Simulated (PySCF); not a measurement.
One of the candidates below gave these computed data.

All candidates are C5H11NO.

- Rotational structure: rotational constants A, B, C: 4.895, 2.348, 1.731 GHz [GFN2-xTB]
- Triplet: lowest triplet excitation (Tamm–Dancoff): 6.17 eV [TDA CAM-B3LYP/def2-SVPD]
- UV, first state: lowest singlet excitation: 6.36 eV (195 nm, f = 0.018) [TDDFT CAM-B3LYP/def2-SVPD]
- Polarisability: 71.8 au [CAM-B3LYP/def2-SVPD]
- Dipole: 1.45 D [CAM-B3LYP/def2-SVPD]
- UV, strongest line: among the 8 lowest singlet transitions: S4 at 7.38 eV (168 nm, f = 0.097) [TDDFT CAM-B3LYP/def2-SVPD]

Gas-phase values; electronic properties from PySCF, density fitting. Levels stand in brackets. The structure is a single GFN2-xTB conformer in the gas phase; no vibrational or solvent corrections.

**Question.** Which candidate is it?
A. `CN1CCOCC1`
B. `CO[C@H]1C[C@@H](N)C1`
C. `CC(C)(C)NC=O`

**Answer.** A. It is `CN1CCOCC1`. Numbering: `[CH3:1][N:2]1[CH2:3][CH2:4][O:5][CH2:6][CH2:7]1`. Its formula, C5H11NO, gives 1 degree of unsaturation: 1 ring and 0 π bonds in the structure found. The optimised geometry has point group Cs and is an asymmetric top.

The others, at the same levels:
- `CO[C@H]1C[C@@H](N)C1` fails: its computed strongest line among the 8 lowest singlet transitions is S1 at 6.30 eV (197 nm, f = 0.027) (against S4 at 7.38 eV), rotational constant A is 6.471 GHz (against 4.895 GHz) and smallest rotational constant is 1.414 GHz (against 1.731 GHz).
- `CC(C)(C)NC=O` fails: its computed lowest singlet excitation is 5.72 eV (217 nm, f = 0.001) (against 6.36 eV), lowest triplet excitation (Tamm–Dancoff) is 5.23 eV (against 6.17 eV) and rotational constant A is 4.146 GHz (against 4.895 GHz).

Each candidate is one conformer, not necessarily the lowest. The conformers computed, where there is a choice (atom-mapped SMILES and torsion angles):
- `[CH3:1][O:2][C@H:3]1[CH2:4][C@@H:5]([NH2:6])[CH2:7]1`: C1–O2–C3–C4 -178°, H–N6–C5–C4 54°, H–N6–C5–C4 174°
- `[CH3:1][C:2]([CH3:3])([CH3:4])[NH:5][CH:6]=[O:7]`: C1–C2–N5–C6 60°, C2–N5–C6–O7 0°

The conformers of `CN1CCOCC1` aren't listed.

Cost: 3 timed runs behind this (TDDFT CAM-B3LYP/def2-SVPD; inputs of 18 atoms) took 56 s to 1.7 min of wall time each, on one thread (processor not recorded).
